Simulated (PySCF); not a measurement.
An unknown is described by computed data only.

Formula: C10H15OPS.

- UV, strongest line: among the 10 lowest singlet transitions: S8 at 6.05 eV (205 nm, f = 0.082) [TDDFT CAM-B3LYP/def2-SVPD]
- 1H NMR: chemical shifts (computed TMS as zero) by class: 7.99 (2 H), 7.51 (2 H), 7.50 (1 H), 4.48 (1 H), 2.05 (1 H), 1.60 (3 H), 1.27 (1 H), 1.10 (3 H), -0.19 (1 H) ppm [GIAO PBE0/pcSseg-1]
- Triplet: lowest triplet excitation (Tamm–Dancoff): 4.01 eV [TDA CAM-B3LYP/def2-SVPD]
- Dipole: 3.83 D [CAM-B3LYP/def2-SVPD]
- 13C NMR: chemical shifts (computed TMS as zero) by class: 140.5 (1 C), 136.6 (2 C), 135.7 (1 C), 132.9 (2 C), 63.5 (1 C), 45.0 (1 C), 26.6 (1 C), 25.2 (1 C) ppm [GIAO PBE0/pcSseg-1]
- Polarisability: 166.4 au [CAM-B3LYP/def2-SVPD]
- Rotational structure: rotational constants A, B, C: 0.807, 0.476, 0.400 GHz [PBE0-D3(BJ)/def2-SVP]

The electronic properties come from PySCF, for the isolated species, density fitting. Levels stand in brackets. The structure is a single PBE0-D3(BJ)/def2-SVP conformer in the gas phase; no vibrational or solvent corrections. Each NMR value is the plain mean over a class of atoms that symmetry, rotation or inversion makes alike.

Question: Propose a structure and show how it fits.

Answer: Numbering: `[CH3:1][C@H:2]([OH:3])[CH2:4][P@:5]([CH3:6])(=[S:7])[c:8]1[cH:9][cH:10][cH:11][cH:12][cH:13]1`. 10 carbons fall into 8 classes; from least to most shielded: substituted aromatic carbon [C8] (140.5 ppm), aromatic CH carbon [C9/C13] (136.6 ppm, 2 C, up to 7.0 ppm apart in this geometry), aromatic CH carbon [C11] (135.7 ppm), aromatic CH carbon [C10/C12] (132.9 ppm, 2 C), carbinol carbon (C–OH) [C2] (63.5 ppm), chain sp3 carbon bound to phosphorus [C4] (45.0 ppm), methyl carbon [C1] (26.6 ppm), chain sp3 carbon bound to phosphorus [C6] (25.2 ppm). Hydrogen classes from least to most shielded: 2 H on the ortho carbons, C9/C13 (7.99 ppm, a mean of values up to 1.1 ppm apart in this geometry), 2 H on the meta carbons, C10/C12 (7.51 ppm), 1 H on the para carbon, C11 (7.50 ppm), 1 H on a carbinol carbon (C–OH), C2 (4.48 ppm), 1 H on an sp3 carbon bound to phosphorus, C4 (2.05 ppm), 3 H on an sp3 carbon bound to phosphorus, C6 (1.60 ppm), 1 H on an sp3 carbon bound to phosphorus, C4 (1.27 ppm), 3 H on a methyl carbon, C1 (1.10 ppm), 1 H on an alcohol oxygen, O3 (-0.19 ppm). The optimised geometry has point group C1 and is an asymmetric top. Structure: (2-hydroxypropyl)methylphenylphosphine sulfide (`C[C@H](O)C[P@](C)(=S)C1=CC=CC=C1`). The assignments are read from this structure; whether some other isomer fits the data as well wasn't checked. The mirror image fits equally.

Conformer computed: `[CH3:1][C@H:2]([OH:3])[CH2:4][P@:5]([CH3:6])(=[S:7])[c:8]1[cH:9][cH:10][cH:11][cH:12][cH:13]1`: C1–C2–C4–P5 -173°, C2–C4–P5–C6 172°, C4–P5–C8–C9 126°, H–O3–C2–C1 82°.

Wall time of the runs with 28 atoms in the input: PBE0/pcSseg-1 NMR shielding, 2.2 min; TDDFT CAM-B3LYP/def2-SVPD, 4.7 min; PBE0-D3(BJ)/def2-SVP geometry optimisation, 6.4 min. They ran on one thread of Intel Xeon 6975P-C. The times give a sense of scale, and aren't a controlled comparison. The hosts were shared with other jobs, which can slow a run.
